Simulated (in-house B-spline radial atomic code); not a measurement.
Whole-atom quantities along the 33-electron series, configuration [Ar] 3d10 4s2 4p3. Computed with an all-electron radial atomic-structure program (B-spline basis): non-relativistic Hartree-Fock, average of the configuration, point nuclei.

This level leaves out relativity, spin-orbit splitting included, which matters for heavy ions.

| ion | Z | E/Z² (Eh) | Σ<r²> (bohr²) | n(0)/Z³ (bohr⁻³) | Lamb diamagnetic shielding (ppm) | repulsion over attraction |
| --- | --- | --- | --- | --- | --- | --- |
| Rn53+ | 86 | -2.6677 | 1.2535 | 0.72155 | 8831.95 | 0.077816 |
| Fr54+ | 87 | -2.6729 | 1.2179 | 0.72184 | 8944.03 | 0.076995 |
| Ra55+ | 88 | -2.6779 | 1.1839 | 0.72213 | 9056.11 | 0.07619 |
| Ac56+ | 89 | ? | ? | ? | ? | ? |
| Th57+ | 90 | ? | ? | ? | ? | ? |
| Pa58+ | 91 | -2.6926 | 1.0901 | 0.72296 | 9392.33 | 0.073871 |
| U59+ | 92 | ? | ? | ? | ? | ? |
| Np60+ | 93 | -2.7018 | 1.0336 | 0.72348 | 9616.47 | 0.0724 |
| Pu61+ | 94 | -2.7063 | 1.007 | 0.72374 | 9728.54 | 0.071687 |
| Am62+ | 95 | -2.7107 | 0.98143 | 0.72399 | 9840.61 | 0.070986 |
| Cm63+ | 96 | -2.715 | 0.95683 | 0.72423 | 9952.68 | 0.070299 |

Problem. Fill in the row of Ac56+.

Solution. E/Z² (Eh): -2.6829; Σ<r²> (bohr²): 1.1513; n(0)/Z³ (bohr⁻³): 0.72241; Lamb diamagnetic shielding (ppm): 9168.18; repulsion over attraction: 0.075401.

Problem. Fill in the row of Th57+.

Solution. E/Z² (Eh): -2.6878; Σ<r²> (bohr²): 1.1201; n(0)/Z³ (bohr⁻³): 0.72269; Lamb diamagnetic shielding (ppm): 9280.26; repulsion over attraction: 0.074628.

Problem. Fill in the row of U59+.

Solution. E/Z² (Eh): -2.6972; Σ<r²> (bohr²): 1.0613; n(0)/Z³ (bohr⁻³): 0.72322; Lamb diamagnetic shielding (ppm): 9504.4; repulsion over attraction: 0.073128.

Problem. With what power of Z does the column «Σ<r²> (bohr²)» change over this range?

Solution. A fit of the logarithm of its size against log Z from Z = 86 to 96 has slope -2.45. Unscreened non-relativistic hydrogenic orbitals would give -2.

Cost: 11 timed runs behind this took 0.04 to 0.14 s of wall time each (median 0.07 s), on one thread (processor not recorded).
